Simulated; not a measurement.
Geometry optimisation, UKS PBE0-D4/STO-3G.

input.yaml

```yaml
crystal:
  periodic: [false, false, false]
  atoms:
    - { symbol: C, position_ang: [0.7911, -1.1687, 1.7979] }
    - { symbol: C, position_ang: [0.1371, 0.1288, 1.2309] }
    - { symbol: O, position_ang: [-0.4362, 1.0022, 1.8888] }
    - { symbol: Si, position_ang: [0.2905, 0.4237, -0.6533] }
    - { symbol: C, position_ang: [-1.0024, -0.6755, -1.5508] }
    - { symbol: "N", position_ang: [-0.0587, 2.0725, -1.0671] }
    - { symbol: H, position_ang: [1.8352, -1.1677, 1.5506] }
    - { symbol: H, position_ang: [0.2653, -1.9824, 1.3767] }
    - { symbol: H, position_ang: [0.6363, -1.1097, 2.9168] }
    - { symbol: H, position_ang: [-0.03989, -0.45771, 2.13245] }
    - { symbol: H, position_ang: [-0.8189, -1.7253, -1.309] }
    - { symbol: H, position_ang: [-0.932, -0.5134, -2.5994] }
    - { symbol: H, position_ang: [-2.0774, -0.424, -1.2302] }
    - { symbol: H, position_ang: [-0.922, 2.3726, -0.5504] }
    - { symbol: H, position_ang: [0.6869, 2.6009, -0.6529] }
magnetization:
  spin_polarized: true
basis:
  gaussian: { orbitals: STO-3G }
hamiltonian:
  xc: pbe0
  dispersion: d4
relax:
  f_tol: 0.02
  max_steps: 50
```

Launched with:

```bash
$ dft run input.yaml --threads 1 --pin off --max-ram 2048MiB --backend cpu --events-out ev --progress --plain --runs-dir out
```

Question: Where does it end, and by what steps?

Answer: It did not converge within its limit. Limits of this set-up: minimal basis. After 49 steps the energy has fallen by 10.389 eV; H14 moved furthest, 1.98 Å. The start is strongly strained (largest force component 13 eV/Å), so its close contacts needn't be bonds. Parted: C1–H10. Joined: O3–Si4.

```
step  energy less start (eV)  largest force component (eV/Å)  accepted
   0                  0.0000                          13.273       yes
   2                 -3.8389                           4.078       yes
   4                 -6.0753                           5.234       yes
   6                 -7.7231                           2.183       yes
   8                 -8.0365                           0.995       yes
  10                 -8.1697                           0.502       yes
  12                 -8.2419                           0.589       yes
  14                 -8.2820                           0.368       yes
  16                 -8.3144                           0.895       yes
  18                 -8.3352                           0.352       yes
  20                 -8.3502                           0.052       yes
  22                 -8.3530                           0.085       yes
  24                 -8.3594                           0.198       yes
  26                 -8.3770                           0.713       yes
  28                 -8.4465                           0.264       yes
  30                 -8.5208                           0.406       yes
  32                 -8.6077                           1.056       yes
  34                 -9.1988                           1.957       yes
  36                 -9.8071                           1.433       yes
  38                -10.2488                           0.851       yes
  40                -10.2999                           0.602       yes
  42                -10.3613                           0.390       yes
  44                -10.3455                           0.778        no
  46                -10.3842                           0.082       yes
  48                -10.3877                           0.185       yes
  49                -10.3888                           0.072       yes
```

```xyz
15
Properties=species:S:1:pos:R:3
C 1.321 -0.690 1.919
C -0.010 -0.838 1.159
O -1.068 0.175 1.509
Si -0.590 0.291 -0.136
C -1.773 -0.219 -1.478
N 0.237 1.779 -0.558
H 1.697 0.341 1.877
H 2.083 -1.351 1.482
H 1.208 -0.961 2.979
H -0.376 -1.879 1.208
H -2.296 -1.141 -1.207
H -1.253 -0.395 -2.425
H -2.526 0.556 -1.651
H 0.686 1.719 -1.499
H 1.016 1.991 0.104
```

Time of the run: 3.5 min on 1 thread of Intel(R) Xeon(R) 6975P-C (Granite Rapids) (shared host), peak memory 0.2 GiB.
